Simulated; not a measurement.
Reaction 2 R1 → P1, each structure at its B3LYP-D3(BJ)/def2-TZVP stationary point, reached from a drawn start (curvature not checked).
P1, H4S2 (SMILES S.S) (charge 0, multiplicity 1):
```xyz
6

S     -0.0136     0.9766     1.5780
H      0.8603     0.0422     1.9860
H     -1.0715     0.2474     1.9686
H     -0.0442    -0.2480    -0.8436
S     -0.0221    -1.0247    -1.9445
H      0.2909     0.0067    -2.7445
```
R1, H2S (SMILES S) (charge 0, multiplicity 1):
```json
[
 {"atom": "S", "x (Å)": "0.0000", "y (Å)": "0.0000", "z (Å)": "0.6187"},
 {"atom": "H", "x (Å)": "0.0000", "y (Å)": "0.9702", "z (Å)": "-0.3093"},
 {"atom": "H", "x (Å)": "0.0000", "y (Å)": "-0.9702", "z (Å)": "-0.3093"}
]
```

P less R. No zero-point or thermal terms. One arrangement of each flexible species, with no search for the lowest. No counterpoise correction.

Frozen-core correlation throughout. CBS(a, b) extrapolates the correlation energy as X⁻³ and adds the Hartree–Fock energy of set b.

Run with an electronic-structure code (Gaussian orbitals). All values are computed, each at the level named.

Problem. Estimate the reaction energy that SCS-MP2/aug-cc-pV(D+d)Z returns for this input.

Solution. -1.8 kcal/mol

Problem. Give the reaction energy at the level BLYP/def2-TZVPPD.

Solution. -0.6 kcal/mol

Problem. Predict the reaction energy from MP2/CBS(aug-cc-pV(T+d)Z, aug-cc-pV(Q+d)Z) + ΔCCSD(T)/aug-cc-pV(T+d)Z.

Solution. -1.7 kcal/mol

The program is a quantum-chemistry and plane-wave code.
